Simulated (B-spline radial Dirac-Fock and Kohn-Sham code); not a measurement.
## How core holes in Fr⁴⁺ decay

System: Fr⁴⁺, configuration 1s2 2s2 2p6 3s2 3p6 3d10 4s2 4p6 4d10 4f14 5s2 5p6 5d10 6s2 6p3.

The computed values come from a B-spline atomic structure program: independent-particle rates on relativistic LDA orbitals of the hole state (multipoles up to L = 3, Coulomb Auger matrix elements, transition energies from Dirac-Fock).

Partial widths are in eV. Coster-Kronig decay leaves a hole in the same principal shell; its rates are the weakest part of the model, often 1.5 to 2.5 times too large and more for N holes. Holes without an open Auger channel, or with an unreliable SCF state, are not listed.

```csv
hole,radiative,Auger,Coster-Kronig,total,fluorescence yield,lifetime (fs)
K (1s),72.4,1.88,0,74.3,0.975,0.00886
L1 (2s),1.84,2.16,11.2,15.2,?,?
L2 (2p1/2),3.19,3.05,0.815,7.06,0.452,0.0933
L3 (2p3/2),2.74,4.30,0,7.04,0.390,0.0934
M1 (3s),0.0802,1.48,17.2,18.8,0.00427,0.0351
M2 (3p1/2),0.0893,1.58,12.1,13.8,0.00649,0.0479
M3 (3p3/2),0.0978,2.12,8.57,10.8,0.00907,0.0610
M4 (3d3/2),0.123,2.88,0.195,3.20,0.0384,0.206
M5 (3d5/2),0.115,3.06,0,3.18,0.0361,0.207
N1 (4s),0.00391,0.332,12.9,13.3,0.000295,0.0496
N2 (4p1/2),0.00539,0.349,12.7,13.1,0.000412,0.0504
N3 (4p3/2),0.00376,0.389,8.16,8.56,0.000440,0.0769
N4 (4d3/2),0.00293,0.510,5.58,6.09,0.000481,0.108
N5 (4d5/2),0.00236,0.582,5.31,5.89,0.000400,0.112
N6 (4f5/2),5.98e-05,0.0782,0,0.0782,0.000765,8.41
N7 (4f7/2),5.49e-05,0.0745,0,0.0746,0.000736,8.83
```

Q: What are the fluorescence yield and the lifetime of the L1 (2s) hole?

A: The yield is the radiative width over the total, 0.121, and the lifetime is ħ/Γ = 0.0432 fs.
